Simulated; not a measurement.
Md XCIV, 8 electrons, occupied as [He] 2s2 2p4.

Calculated with a radial shooting solver on a logarithmic mesh with Libxc functionals: non-relativistic Kohn-Sham, LB94 model potential, spin-polarised, spherical densities, point nucleus; open shells are filled with parallel spins first (spin-orbit coupling, left out, can overturn this in heavy ions); relativity is left out, which matters for an element this heavy.

Energy parts (eV):
| part | energy |
|---|---|
| kinetic | 470433.38 |
| electron-nucleus | -955991.05 |
| Hartree | 18959.19 |
(The LB94 potential has no energy functional, so no total or exchange-correlation energy is given.)

Orbitals (lengths in bohr, moments of r in powers of bohr; <r^-3> diverges for s and p1/2; r(max) is where P^2 peaks; r(90%) holds 90 % of the orbital's charge):
orbital  occ.  eigenvalue (eV)  <r^-3>    r(max)  r(90%)
1s down     1        -133130.2       -  0.009934  0.0265
1s up       1        -133119.0       -  0.009934  0.0265
2s up       1        -31584.00       -   0.05297  0.0931
2s down     1        -31514.09       -   0.05300  0.0932
2p up       3        -31179.80   39530   0.04081  0.0823
2p down     1        -31109.33   39560   0.04080  0.0823

The highest occupied level is 2p down at -31109 eV. Summed over all electrons, <r^2> = 0.02198 bohr^2, which gives a Langevin (diamagnetic) susceptibility term of -0.0174 x 10^-6 cm^3/mol. The density falls to 0.001 e/bohr^3 at r = 0.24 bohr. The spin density at the nucleus is 23.97 e/bohr^3 (1s -61.35, 2s 85.32). The electron density at the nucleus is 7.268e+05 e/bohr^3. Spin moment in Bohr magnetons: 2. For comparison, the ionisation energy in NIST's Atomic Spectra Database is 32000 eV (theoretical). In exact Kohn-Sham theory the highest level is minus the ionisation energy, but local and semilocal functionals leave it too shallow, through self-interaction and a potential that decays too fast; potentials with the right tail come closer.

The run behind this needed 0.07 s of wall time on one thread (processor not recorded).
